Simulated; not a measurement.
Reaction (redistribution): `CO[SiH](C)[SeH]` + `[NH2][SbH][SiH3]` → `C[SiH](N)[SeH]` + `C[O][SbH][SiH3]`

Gas-phase electronic energies from the program, PBE0-D4/def2-TZVP geometries. CCSD(T)/CBS is the MP2 limit (def2-TZVPP, def2-QZVPP) plus CCSD(T) − MP2 in def2-TZVPP, frozen cores. Functionals use def2-TZVPP. def2 core potentials past Kr. For Sb, Se outer-core shells are correlated without core-valence functions, which leaves a few kJ/mol of doubt a bond. Scalar relativity is left out up to krypton. Each species was taken in one conformer, which may not be the lowest.

`CO[SiH](C)[SeH]`:

```xyz
13

C     1.685   -0.611    1.170
O     1.051    0.226    0.232
Si   -0.426   -0.080   -0.411
C    -0.845    1.363   -1.493
Se   -2.048   -0.286    1.194
H     1.099   -0.683    2.093
H     2.660   -0.181    1.406
H     1.838   -1.620    0.770
H    -0.395   -1.379   -1.136
H    -1.777    1.182   -2.032
H    -0.960    2.271   -0.897
H    -0.045    1.531   -2.218
H    -1.839   -1.732    1.323
```

`[NH2][SbH][SiH3]`:

Cartesian coordinates in Å:
```
N 0.038 2.029 0.107
Sb 0.440 0.464 1.363
Si 0.131 -1.463 -0.336
H 0.896 2.429 -0.251
H -0.542 1.778 -0.683
H -1.191 0.295 1.853
H 1.368 -1.617 -1.150
H -0.998 -1.163 -1.260
H -0.142 -2.752 0.358
```

`C[SiH](N)[SeH]`:

Cartesian coordinates in Å:
```
C -0.549 0.567 -1.283
Si -0.134 -0.161 0.378
N 1.196 0.707 1.013
Se 0.571 -2.337 0.277
H 0.309 0.512 -1.955
H -0.851 1.614 -1.185
H -1.377 0.020 -1.739
H -1.363 -0.189 1.224
H 1.334 1.679 0.793
H 1.627 0.449 1.886
H -0.764 -2.861 0.590
```

`C[O][SbH][SiH3]`:

Cartesian coordinates in Å:
```
C 1.436 1.177 -1.323
O 0.749 0.111 -0.718
Sb 0.405 0.251 1.228
Si -1.404 -1.581 1.068
H 0.829 2.093 -1.356
H 2.383 1.413 -0.818
H 1.667 0.886 -2.352
H -0.815 1.465 1.103
H -2.311 -1.325 -0.079
H -0.753 -2.907 0.908
H -2.185 -1.583 2.336
```

```json
{"species": "`CO[SiH](C)[SeH]`", "r2SCAN-D4 energy (Eh)": "-2847.32675"}
{"species": "`[NH2][SbH][SiH3]`", "r2SCAN-D4 energy (Eh)": "-588.16829"}
{"species": "`C[SiH](N)[SeH]`", "r2SCAN-D4 energy (Eh)": "-2788.14923"}
{"species": "`C[O][SbH][SiH3]`", "r2SCAN-D4 energy (Eh)": "-647.33388"}
```

Task: Work out ΔE.

Result: ΔE = (-2788.14923) + (-647.33388) − (-2847.32675) − (-588.16829) = 0.01193 Eh = +31.3 kJ/mol. CCSD(T)/CBS gives +30.8 kJ/mol.

Largest T1 diagnostic among the species: 0.014.

Wall times of runs on species here (9 to 13 atoms): PBE0-D4/def2-TZVPP single point (4 runs), 3.1 to 6 s each on 2 to 4 threads, plus one NVIDIA H100 GPU for one of the runs; MP2/def2-QZVPP single point (4 runs), 8 to 40 s each on 2 to 4 threads, plus one NVIDIA H100 GPU for one of the runs; PBE0-D4/def2-TZVP relaxation (4 runs), 32 to 68 s each on 2 to 4 threads, plus one NVIDIA H100 GPU for one of the runs; PBE0-D4/def2-TZVP vibrational analysis (2 runs), 2.7 to 4.4 min each on 2 to 4 threads. They ran on various AMD EPYC, Arm Neoverse and Intel Xeon processors. The hosts and some GPUs were shared, so the times are rough. The program was a development build.
